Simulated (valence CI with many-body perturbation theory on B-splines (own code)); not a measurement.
# Energy levels of Sg+

Calculated by relativistic CI+MBPT: five valence electrons over a frozen Dirac-Fock core [Rn] 5f14, a basis of 7 s, 7 p, 8 d, 6 f, 4 g, 1 h functions for each j, with the one-electron correlation potential Σ1, the two-electron term Σ2, the three-electron term Σ3, Breit, model QED; selected CI, second order for the rest, scaled by the run's own slope (own B-spline code, finite nucleus).

For open d shells near neutrality this method errs by about 400 cm⁻¹ on average, and by 1,000 to 3,000 in the worst levels. Among the levels kept, up to 1300 cm⁻¹ of a level comes from second order outside the variational space, and about a tenth of that is noise between levels of different J, which matters for small intervals.

Levels 1 to 45 of 50, with energies above the lowest level, (6d3/2^3 7s^2) J=3/2. "Leading %" is the weight of the configuration and term that name the level; weights of strongly mixed levels are sums over their largest components and can fall short. In the jj column 3d3/2^4 stands for four electrons in 3d with j = 3/2. Lifetimes count E1, E2, E3, M1 and M2 decay at the calculated energies, and are blank where another channel may lead or the interval is too uncertain; long ones can be off by a factor of two.

```tsv
No.	Configuration	Term	J	E (cm⁻¹)	Leading %	Lifetime	Second component	Leading jj
1	6d3 7s2	4F	3/2	0.0	59		22 % 6d3 7s2 2D	6d3/2^3 7s^2 (76 %)
2	6d4 7s	4P	1/2	4930	34	8.45 s	34 % 6d4 7s 6D	6d3/2^4 7s (52 %)
3	6d3 7s2	4F	5/2	7003	77	93.3 ms	9 % 6d3 7s2 2D	6d3/2^2 6d5/2 7s^2 (83 %)
4	6d3 7s2	4P	3/2	8589	29	176 ms	21 % 6d4 7s 6D	6d3/2^2 6d5/2 7s^2 (47 %)
5	6d3 7s2	4F	7/2	11121	56	548 ms	22 % 6d3 7s2 2G	6d3/2^2 6d5/2 7s^2 (63 %)
6	6d4 7s	6D	3/2	12747	60	92.1 ms	10 % 6d3 7s2 4P	6d3/2^3 6d5/2 7s (37 %)
7	6d4 7s	6D	1/2	13072	41	208 ms	31 % 6d3 7s2 4P	6d3/2^2 6d5/2 7s^2 (46 %)
8	6d3 7s2	2G	9/2	13151	34	7.86 s	32 % 6d3 7s2 4F	6d3/2^2 6d5/2 7s^2 (66 %)
9	6d4 7s	6D	5/2	14591	76	184 ms	7 % 6d4 7s 4P	6d3/2^2 6d5/2^2 7s (54 %)
10	6d3 7s2	4P	5/2	17076	51	265 ms	16 % 6d4 7s 4P	6d3/2 6d5/2^2 7s^2 (34 %)
11	6d4 7s	6D	7/2	17371	72	437 ms	9 % 6d4 7s 4F	6d3/2^2 6d5/2^2 7s (46 %)
12	6d4 7s	6D	9/2	18345	41	449 ms	20 % 6d4 7s 4F	6d3/2^3 6d5/2 7s (37 %)
13	6d3 7s2	2G	7/2	19199	36	43.1 ms	28 % 6d3 7s2 4F	6d3/2 6d5/2^2 7s^2 (59 %)
14	6d3 7s2	2D	3/2	20595	32	28.8 ms	16 % 6d3 7s2 4P	6d3/2 6d5/2^2 7s^2 (62 %)
15	6d3 7s2	2P	1/2	21549	39	35.1 ms	20 % 6d4 7s 2P	6d3/2 6d5/2^2 7s^2 (55 %)
16	6d3 7s2	2D	5/2	21891	46	96.1 ms	27 % 6d4 7s 2D	6d3/2 6d5/2^2 7s^2 (33 %)
17	6d3 7s2	4F	9/2	22722	31	73.3 ms	31 % 6d3 7s2 2H	6d3/2 6d5/2^2 7s^2 (50 %)
18	6d3 7s2	2F	5/2	24831	34	75.3 ms	14 % 6d4 7s 2F	6d3/2 6d5/2^2 7s^2 (30 %)
19	6d4 7s	4H	7/2	25419	43	61.3 ms	19 % 6d4 7s 4G	6d3/2^3 6d5/2 7s (64 %)
20	6d4 7s	4P	1/2	25447	19	17.6 ms	15 % 6d3 7s2 2P	6d3/2^4 7s (28 %)
21	6d3 7s2	2F	7/2	27194	37	84.7 ms	22 % 6d4 7s 2F	6d3/2 6d5/2^2 7s^2 (51 %)
22	6d4 7s	4D	3/2	27453	32	32.5 ms	29 % 6d4 7s 4F	6d3/2^3 6d5/2 7s (67 %)
23	6d4 7s	4H	9/2	27591	45	81.1 ms	24 % 6d4 7s 4G	6d3/2^2 6d5/2^2 7s (48 %)
24	6d2 7s2 7p	4G°	5/2	27712	33	20.1 μs	24 % 6d2 7s2 7p 2F°	6d3/2^2 7s^2 7p1/2 (68 %)
25	6d3 7s 7p	6G°	3/2	27839	47	13.0 μs	23 % 6d3 7s 7p 4F°	6d3/2^3 7s 7p1/2 (64 %)
26	6d3 7s2	2H	11/2	27954	84	107 ms	5 % 6d4 7s 2H	6d3/2 6d5/2^2 7s^2 (84 %)
27	6d4 7s	4G	5/2	28418	39	49.7 ms	17 % 6d4 7s 4F	6d3/2^2 6d5/2^2 7s (39 %)
28	6d3 7s 7p	4D°	1/2	29187	16	421 ns	13 % 6d2 7s2 7p 4D°	6d3/2^3 7s 7p1/2 (28 %)
29	6d4 7s	4H	11/2	31116	64	177 ms	27 % 6d4 7s 4G	6d3/2^2 6d5/2^2 7s (90 %)
30	6d3 7s2	2G	9/2	31207	32	36.8 ms	20 % 6d3 7s2 2H	6d5/2^3 7s^2 (54 %)
31	6d3 7s2	2P	3/2	31744	36	3.54 ms	17 % 6d4 7s 4P	6d5/2^3 7s^2 (38 %)
32	6d4 7s	4G	7/2	31800	31	15.7 ms	29 % 6d4 7s 4H	6d3/2^2 6d5/2^2 7s (61 %)
33	6d4 7s	4D	1/2	32305	43	5.98 ms	14 % 6d4 7s 4P	6d3/2^2 6d5/2^2 7s (52 %)
34	6d4 7s	4D	5/2	32359	33	8.89 ms	20 % 6d4 7s 4G	6d3/2^2 6d5/2^2 7s (61 %)
35	6d4 7s	4F	3/2	33114	33	1.02 ms	24 % 6d4 7s 4D	6d3/2^2 6d5/2^2 7s (64 %)
36	6d2 7s2 7p	4P°	1/2	33211	14	1.01 μs	14 % 6d3 7s 7p 4P°	6d3/2^2 6d5/2 7s 7p1/2 (47 %)
37	6d3 7s 7p	6F°	3/2	33358	17	145 ns	16 % 6d3 7s 7p 4D°	6d3/2^2 6d5/2 7s 7p1/2 (52 %)
38	6d4 7s	4H	13/2	33559	75	904 ms	21 % 6d4 7s 2I	6d3/2^2 6d5/2^2 7s (81 %)
39	6d3 7s 7p	6G°	5/2	33855	57	114 ns	16 % 6d3 7s 7p 4F°	6d3/2^2 6d5/2 7s 7p1/2 (48 %)
40	6d2 7s2 7p	2D°	3/2	34584	17	65.3 ns	15 % 6d2 7s2 7p 4F°	6d3/2 6d5/2 7s^2 7p1/2 (26 %)
41	6d2 7s2 7p	4G°	5/2	35601	21	102 ns	8 % 6d3 7s 7p 4D°	6d3/2 6d5/2 7s^2 7p1/2 (34 %)
42	6d4 7s	4H	9/2	36115	40		20 % 6d4 7s 4F	6d3/2 6d5/2^3 7s (53 %)
43	6d4 7s	4D	7/2	36181	50	32.6 ms	13 % 6d4 7s 4G	6d3/2^2 6d5/2^2 7s (49 %)
44	6d4 7s	4G	9/2	36281	33		30 % 6d4 7s 2G	6d3/2^2 6d5/2^2 7s (66 %)
45	6d4 7s	4F	5/2	36396	47	1.09 ms	10 % 6d4 7s 4D	6d3/2^2 6d5/2^2 7s (44 %)
```

Where two levels of one J and parity lie close, their mixing, g and order are uncertain.

The ionisation energy to 6d3 7s 5F_1 of the next ion comes out as 16.713 eV (NIST: 17.1 ± 0.5 eV (semi-empirical)). All 50 levels together are meant to be complete up to 38514 cm⁻¹.

Run time: the calculation behind this needed 15 min (wall time) on one thread of Intel Xeon at 2.3 GHz. The host was shared, so the time is rough.
